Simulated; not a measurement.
Results of a calculation; reference values are marked as such.
Q: The fermium ion Fm95+, configuration [He] 2s2 2p1 (the NIST ground configuration). Level of theory: scalar-relativistic Kohn-Sham, SCAN, spin-polarised, spherical densities, finite nucleus; open shells are filled with parallel spins first (spin-orbit coupling, left out, can overturn this in heavy ions); meta-GGA in the generalised Kohn-Sham scheme; Fermi nuclear charge, rms radius 5.89 fm (estimated from 0.836 A^(1/3) + 0.57 fm) (a radial shooting solver on a logarithmic mesh with Libxc functionals). Some entries of the table are withheld. Estimate them.

orbital  occ.  eigenvalue (hartree)  <r^2> (bohr^2)  <1/r> (bohr^-1)
1s up       1             -5739.370             (1)              (2)
1s down     1             -5737.730             (3)              (4)
2s up       1             -1451.085        0.002848            35.11
2s down     1             -1448.088        0.002852            35.07
2p up       1                   (5)        0.002603            27.88

A: 
(1) 1s up <r^2> (bohr^2): 0.0002036
(2) 1s up <1/r> (bohr^-1): 144.1
(3) 1s down <r^2> (bohr^2): 0.0002035
(4) 1s down <1/r> (bohr^-1): 144.1
(5) 2p up eigenvalue (hartree): -1254.940

The run behind this took 0.12 s on one thread of Arm Neoverse N1. The host was shared with other jobs, which can slow a run.
